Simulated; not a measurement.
Reactions of CH5ClSeSi, SMILES `C[SiH](Cl)[SeH]`.

Isolated molecules relaxed with PBE0-D4/def2-TZVP; ΔE leaves out vibrations. CCSD(T)/CBS adds triple-zeta CCSD(T) − MP2 to the extrapolated MP2 energy (def2 sets, frozen cores). This one scheme is used for every species, atoms too. For atomizations the MP2-based limit and the directly extrapolated one differ by several kJ/mol either way, and by 10 to 25 for some Ge, Se and Sn compounds, so smaller differences from it don't rank the levels. DFT in def2-TZVPP. No spin–orbit coupling; open shells (•) take unrestricted orbitals. Spin–orbit coupling would lower the free atoms: a little for C, Cl, Si; clearly for Se. def2 core potentials past Kr. Bonds to Se, Sn are less sure, by a few kJ/mol each and by 10 to 20 or more in all where they break to atoms, as the def2 sets lack core-valence functions. Scalar relativity is left out up to krypton. Each species was taken in one conformer, which may not be the lowest.

```tsv
reaction	HF/CBS(def2) (kcal/mol)	PBE-D4 (kcal/mol)	CCSD(T)/CBS(def2) (kcal/mol)
`C[SiH](Cl)[SeH]` + `CO[SiH2]F` → `F[SiH2]OC[SeH]` + `C[SiH2]Cl`	26.2	24.6	25.7
`C[SiH](Cl)[SeH]` + BH₃ → `B[SiH](C)Cl` + H₂Se	21.3	18.3	21.2
`C[SiH](Cl)[SeH]` + NH₃ → `C[SiH](N)[SeH]` + HCl	10.9	12.7	11.8
`C[SiH](Cl)[SeH]` + `[F][SnH]([SH])[Cl]` → `C[SiH](S)[SeH]` + `[F][SnH]([Cl])[Cl]`	3.9	4.5	4.5
`C[SiH](Cl)[SeH]` + `CC([SiH3])CO` → `OC[SiH](Cl)[SeH]` + `CC(C)[SiH3]`	9.5	7.5	9.2
`C[SiH](Cl)[SeH]` → `C[Si]Cl` + H₂Se	58.3	60.3	62.1
`C[SiH](Cl)[SeH]` + CH₃OH → `OC[SiH](Cl)[SeH]` + CH₄	5.8	2.2	3.9
`C[SiH](Cl)[SeH]` + H₂O → `C[SiH](O)[SeH]` + HCl	-2.1	1.2	0.5
`C[SiH](Cl)[SeH]` + `C#CSC` → `CSC#C[SeH]` + `C[SiH2]Cl`	23.0	21.4	24.7
`C[SiH](Cl)[SeH]` → C• + Cl• + 5 H• + Se• + Si•	531.9	717.1	714.8
```

Largest T1 diagnostic: 0.013, for `[F][SnH]([SH])[Cl]`.

Wall-clock times of runs on species here (2 to 15 atoms): PBE-D4/def2-TZVPP single point (23 runs), 0.25 to 3.7 s each; PBE0-D4/def2-TZVP vibrational analysis (20 runs), 0.8 s to 3.7 min each. They ran on 2 to 4 threads of various AMD EPYC, Arm Neoverse and Intel Xeon processors (where recorded). Some hosts were shared, so the times are rough. The program was a development build.
